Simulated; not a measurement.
Consider the substitution at a C–Cl bond: `CC(=N)Cl` + `OBS` → `CC(=N)SBO` + HCl.

Calculated with an electronic-structure code (gas phase, PBE0-D4/def2-TZVP geometries, no zero-point term in ΔE). CCSD(T)/CBS adds triple-zeta CCSD(T) − MP2 to the extrapolated MP2 energy (def2 sets, frozen cores). This one scheme is used for every species. DFT in def2-TZVPP. One conformer a species, not always the lowest.

```json
{"level": "r2SCAN-D4", "ΔE (kcal/mol)": "1.0", "difference from CCSD(T)/CBS": "1.2"}
{"level": "PBE0-D4", "ΔE (kcal/mol)": "0.5", "difference from CCSD(T)/CBS": "0.7"}
{"level": "ωB97X-V", "ΔE (kcal/mol)": "1.1", "difference from CCSD(T)/CBS": "1.3"}
{"level": "B2PLYP", "ΔE (kcal/mol)": "1.4", "difference from CCSD(T)/CBS": "1.6"}
{"level": "PBE", "ΔE (kcal/mol)": "1.7", "difference from CCSD(T)/CBS": "1.9"}
{"level": "PBE0", "ΔE (kcal/mol)": "1.5", "difference from CCSD(T)/CBS": "1.7"}
{"level": "MP2/def2-TZVPP", "ΔE (kcal/mol)": "-0.3", "difference from CCSD(T)/CBS": "-0.1"}
{"level": "CCSD(T)/def2-TZVPP", "ΔE (kcal/mol)": "0.0", "difference from CCSD(T)/CBS": "0.2"}
{"level": "SCS-MP2/def2-QZVPP", "ΔE (kcal/mol)": "0.3", "difference from CCSD(T)/CBS": "0.5"}
{"level": "HF/CBS(def2)", "ΔE (kcal/mol)": "2.8", "difference from CCSD(T)/CBS": "3.0"}
{"level": "CCSD(T)/CBS", "ΔE (kcal/mol)": "-0.2", "difference from CCSD(T)/CBS": "0"}
```

Largest T1 diagnostic among the species: 0.014.

In def2-TZVPP, CCSD(T) changes the Hartree–Fock value by −2.9 kcal/mol (the triples alone add −0.5 kcal/mol) and MP2 changes it by −3.3 kcal/mol. The D4 term adds −1.7 kcal/mol with B3LYP and −1.0 kcal/mol with PBE0; it sums over pairs of atoms, weighted by their polarisabilities, and B3LYP, whose exchange is more repulsive, gets the larger term.

B3LYP here is the variant with VWN-RPA as its local correlation; programs differ in this.

CCSD(T)/CBS has its own doubt, a few kJ/mol and more with outer-core shells, so smaller differences from it don't rank the levels.

Wall times of runs on species here (2 to 12 atoms): CCSD(T)/def2-QZVPP single point, 0.95 s on 2 threads; PBE0-D4/def2-TZVPP single point (4 runs), 0.2 to 3.8 s each on 2 to 4 threads; wB97X-V/def2-TZVPP single point (4 runs), 0.6 to 9.5 s each on 2 to 4 threads; PBE0-D4/def2-TZVP relaxation (4 runs), 0.65 to 38 s each on 2 to 4 threads; PBE0-D4/def2-TZVP vibrational analysis (3 runs), 1.5 to 80 s each on 2 threads; CCSD(T)/def2-TZVPP single point (4 runs), 0.25 s to 5.2 min each on 2 to 4 threads. They ran on Arm Neoverse V1 or Arm Neoverse V2 (where recorded). Some hosts were shared with other jobs. The program was a development build.
